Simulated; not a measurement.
The numbers below are computed, except where a source is named.
Pa IV, 88 electrons, occupied as [Rn] 5f2. Level of theory: scalar-relativistic Kohn-Sham, PBE, spin-unpolarised, spherical densities, point nucleus (a radial shooting solver on a logarithmic mesh with Libxc functionals).

Unscreened Slater integrals over Kohn-Sham orbitals (eV). Empty in this configuration: 6d.

F0(5f,5f): 16.691
F2(5f,5f): 8.2021
F4(5f,5f): 5.2953
F6(5f,5f): 3.8626
F0(5f,6p): 14.537
F2(5f,6p): 6.8672
G2(5f,6p): 5.1007
G4(5f,6p): 3.6874
F0(5f,6s): 16.365
G3(5f,6s): 5.6077
F0(5f,5d): 20.150
F2(5f,5d): 9.0969
F4(5f,5d): 5.7184
G1(5f,5d): 10.420
G3(5f,5d): 6.3943
G5(5f,5d): 4.5448
F0(5f,6d): 11.216
F2(5f,6d): 4.2500
F4(5f,6d): 2.4119
G1(5f,6d): 2.9015
G3(5f,6d): 2.1336
G5(5f,6d): 1.5976
F0(6p,6p): 13.422
F2(6p,6p): 7.3796
F0(6p,6s): 14.582
G1(6p,6s): 9.1654
F0(6p,5d): 16.322
F2(6p,5d): 5.4945
G1(6p,5d): 1.6687
G3(6p,5d): 1.5826
F0(6p,6d): 10.797
F2(6p,6d): 5.2544
G1(6p,6d): 5.6998
G3(6p,6d): 3.6113
F0(6s,6s): 16.279
F0(6s,5d): 19.137
G2(6s,5d): 3.3872
F0(6s,6d): 11.267
G2(6s,6d): 2.8439
F0(5d,5d): 26.980
F2(5d,5d): 14.310
F4(5d,5d): 9.7365
F0(5d,6d): 11.971
F2(5d,6d): 2.7413
F4(5d,6d): 1.1860
G0(5d,6d): 0.50568
G2(5d,6d): 0.66135
G4(5d,6d): 0.56601
F0(6d,6d): 9.4293
F2(6d,6d): 5.1106
F4(6d,6d): 3.4489

Derived for the open shells (J is the average intra-shell exchange parameter used in DFT+U). 5f: F4/F2 = 0.646, F6/F2 = 0.471, J = (286 F2 + 195 F4 + 250 F6)/6435 = 0.6751 eV.

Cost: the calculation behind this took 0.21 s on one thread (processor not recorded).
